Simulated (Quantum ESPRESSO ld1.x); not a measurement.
Values are calculated unless marked as measured or tabulated.
At IV, configuration [Hg] 6p1 6d1 (not the ground configuration). Level of theory: scalar-relativistic Kohn-Sham, LDA (Slater exchange, VWN5 correlation), spin-polarised, spherical densities, point nucleus; open shells are filled with parallel spins first (ld1.x of Quantum ESPRESSO 7.5).

Unscreened Slater integrals over Kohn-Sham orbitals (eV). They are taken over the spin-up orbitals.

integral,value
"F0(6d,6d)",7.8239
"F2(6d,6d)",4.2875
"F4(6d,6d)",2.9204
"F0(6d,6p)",8.8978
"F2(6d,6p)",4.3223
"G1(6d,6p)",4.5366
"G3(6d,6p)",2.9031
"F0(6d,6s)",9.2820
"G2(6d,6s)",2.1904
"F0(6d,5d)",9.8915
"F2(6d,5d)",2.2978
"F4(6d,5d)",1.0139
"G0(6d,5d)",0.48557
"G2(6d,5d)",0.62798
"G4(6d,5d)",0.52716
"F0(6p,6p)",10.993
"F2(6p,6p)",6.0609
"F0(6p,6s)",11.940
"G1(6p,6s)",7.5443
"F0(6p,5d)",13.338
"F2(6p,5d)",4.5050
"G1(6p,5d)",1.5986
"G3(6p,5d)",1.4384
"F0(6s,6s)",13.337
"F0(6s,5d)",15.653
"G2(6s,5d)",3.1180
"F0(5d,5d)",22.020
"F2(5d,5d)",11.615
"F4(5d,5d)",7.8239

Derived for the open shells (J is the average intra-shell exchange parameter used in DFT+U). 6p: J = F2/5 = 1.212 eV. 6d: Racah B = F2/49 - 5 F4/441 = 0.05439 eV, C = 35 F4/441 = 0.2318 eV, C/B = 4.26, F4/F2 = 0.681, J = (F2 + F4)/14 = 0.5149 eV.

The calculation behind this took 0.9 s of wall time on one thread of Intel Xeon at 2.6 GHz. The host was shared with other jobs.
